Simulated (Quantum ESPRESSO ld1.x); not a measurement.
Problem. These are the eigenvalues of the occupied orbitals of an atom or ion with whole-number occupations (hartree). All-electron calculation, Dirac Kohn-Sham, PBE, spin-unpolarised, spherical densities, point nucleus. Program: ld1.x of Quantum ESPRESSO 7.5.

| orbital | eigenvalue |
|---|---|
| 1s1/2 | -5107.11 |
| 2s1/2 | -981.294 |
| 2p1/2 | -947.821 |
| 2p3/2 | -743.578 |
| 3s1/2 | -253.290 |
| 3p1/2 | -238.185 |
| 3p3/2 | -190.214 |
| 3d3/2 | -167.236 |
| 3d5/2 | -157.966 |
| 4s1/2 | -67.1574 |
| 4p1/2 | -60.2288 |
| 4p3/2 | -47.2660 |
| 4d3/2 | -36.5413 |
| 4d5/2 | -34.2317 |
| 4f5/2 | -20.1009 |
| 4f7/2 | -19.4636 |
| 5s1/2 | -15.3271 |
| 5p1/2 | -12.4996 |
| 5p3/2 | -9.17631 |
| 5d3/2 | -5.09326 |
| 5d5/2 | -4.60170 |
| 6s1/2 | -2.12117 |
| 6p1/2 | -1.29138 |
| 6p3/2 | -0.78724 |
| 5f5/2 | -0.19280 |
| 7s1/2 | -0.14781 |
| 5f7/2 | -0.12769 |

Which element is it, and in what charge state? The configuration may be excited. Open shells, if any, fill j = l - 1/2 first.

Solution. Z = 99, einsteinium, charge 0: Es in [Rn] 5f11 7s2. The list shows which subshells hold electrons but not how many an open one holds; the 1s level, -5107.1 hartree, gives Z - s = 101.1 by -(Z - s)^2/2, which with screening and relativity narrows Z to a few neighbours, and the depths of the outer levels then fix element, charge and occupations together.

Timing: the run behind this took 1 s (wall time) on one thread (processor not recorded).
